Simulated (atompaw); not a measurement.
## lutetium (Lu): PAW (atompaw) pseudisation with PBE, scalar-relativistic reference atom.

atompaw 4.2.0.5 input, output lines left out:

```
Lu 71
GGA-PBE scalarrelativistic loggrid 2001 logderivrange -7 5 301
6 6 5 4 0 0
6 0 1.75
6 1 0.25
5 2 1
0 0 0
c
c
c
c
v
v
c
c
c
v
v
c
c
v
v
3
2.85 2.85 1.95 1.65
n
n
y
1.5
n
y
0.75
n
custom rrkj gramschmidtortho besselshape
4 0 ultrasoft
2.05
1.70
2.30
2.05
2.85
2.85
0.75
0.75
```

All-electron outer shells of the reference configuration (PBE, scalar-relativistic, ld1.x):

| shell | level (eV) | outermost node (bohr) | outermost maximum (bohr) |
| --- | --- | --- | --- |
| 4p | -358.55 | 0.25 | 0.47 |
| 4d | -192.29 | 0.23 | 0.48 |
| 5s | -61.44 | 0.57 | 1.04 |
| 5p | -32.04 | 0.61 | 1.19 |
| 4f | -10.00 | – | 0.47 |
| 6s | -4.88 | 1.41 | 3.04 |
| 5d | -2.03 | 0.68 | 1.84 |
| 6p | -1.52 | 1.73 | 4.26 |

Task: Is a potential produced?

Result: No. atompaw 4.2.0.5 stopped with "atompaw: The overlap operator has at least one negative eigenvalue!": the overlap operator built from these waves and projectors is not positive definite.

Time and hardware: the atompaw run behind this lasted 7.8 s of wall time on one thread (processor not recorded).
